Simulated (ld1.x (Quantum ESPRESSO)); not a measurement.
**Pseudopotential generation for californium: PAW, Wu–Cohen, scalar-relativistic.**

ld1.x (Quantum ESPRESSO) 7.5 input, shortened:

```
&input
   title='Cf', zed=98., rel=1, dft='WC', iswitch=3,
   config='[Rn] 5f10 6d0.5 7s1.5 7p0'
 /
 &inputp
   pseudotype=3, lpaw=.true., tm=.true., lloc=-2, rcloc=1.90,
   nlcc=.true., new_core_ps=.true.,
   which_augfun='PSQ', rmatch_augfun_nc=.true.
 /
8
6S  1  0   2.00   0.00  1.65  2.00  0.0
7S  2  0   1.50   0.00  1.65  2.00  0.0
6P  2  1   6.00   0.00  2.90  3.35  0.0
7P  3  1   0.00   0.00  2.90  3.35  0.0
6D  3  2   0.50   0.00  3.80  4.15  0.0
6D  3  2   0.00   2.75  3.80  4.15  0.0
5F  4  3  10.00   0.00  0.65  0.90  0.0
5F  4  3   0.00   1.20  0.65  0.90  0.0
 &test
   configts(1)='5f10 6s2 6p6 6d0.5 7s1.5 7p0'
 /
```

What the tests gave:

```
Configuration tests                       : test run stopped at test 3 of 7 (negative rho)
Lowest eigenvalue of the overlap operator : -0.42 (p channel); it is negative, so in a basis up to 400 Ry S is not positive definite and the file is unfit for use
Density cutoff estimated by the generator : 1240 Ry
```

The ghost test of this file was not conclusive. Its overlap operator is not positive definite in a basis up to 400 Ry (lowest eigenvalue p -0.42), so the file is unfit for use: the generalised eigenproblem breaks down once the basis is large enough, and its test numbers describe a broken file.

Generation and tests took about 2.5 s on one core of a shared server CPU.
